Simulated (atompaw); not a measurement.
PBE PAW (atompaw) dataset for antimony (Sb), scalar-relativistic all-electron reference.

| Item | Value |
| --- | --- |
| Element | Sb |
| Generator | atompaw 4.2.0.5 |
| Type | PAW |
| Functional | PBE |
| Relativity | scalar-relativistic |
| Frozen core | [Ar] 3d10 |
| Valence charge | 23 |
| Reference configuration | 4s2 4p6 4d10 5s1.5 5p3.5 |
| Partial waves | 4s (bound): rc 1.05 bohr; 5s (bound): rc 1.40 bohr; 4p (bound): rc 1.40 bohr; 5p (bound): rc 1.40 bohr; 4d (bound): rc 1.40 bohr; 4d channel at -0.3 Ry: rc 1.40 bohr |
| Local potential | bessel scheme, radius 1.25 bohr |
| Core correction | smooth core density matched at 0.85 bohr |
| Augmentation charge | besselshape compensation charge, radius 1.30 bohr; PAW radius 1.40 bohr; waves and projectors: custom rrkj gramschmidtortho |

All-electron outer shells of the reference configuration (PBE, scalar-relativistic, ld1.x):

```
shell  level (eV)  outermost node (bohr)  outermost maximum (bohr)
   3p     -751.14                   0.13                      0.29
   3d     -516.61                      –                      0.24
   4s     -149.58                   0.39                      0.73
   4p     -102.53                   0.39                      0.76
   4d      -34.22                   0.38                      0.84
   5s      -13.24                   0.95                      1.88
   5p       -5.12                   1.04                      2.32
```

Problem. Does the generator finish with these settings?

Solution. Yes, a potential is produced.

Problem. Estimate the cutoffs (Ry, on a coarse ladder) from which the occupation-weighted sum of valence levels, in a spherical-Bessel basis at the reference potential, stays within 10 and 1 mRy of its value at 400 Ry.

Solution. 90 Ry and 140 Ry.

Problem. Does the potential have ghost states?

Solution. No extra level below or beside the all-electron valence levels (s, p, d, f tested).

Problem. Is the overlap operator S = 1 + Σ q|β⟩⟨β| positive definite (Bessel basis up to 400 Ry)?

Solution. Yes: its lowest eigenvalue is 0.06 (s channel).

Time and hardware: the atompaw run behind this took 2.5 s (wall time) on one thread (processor not recorded).
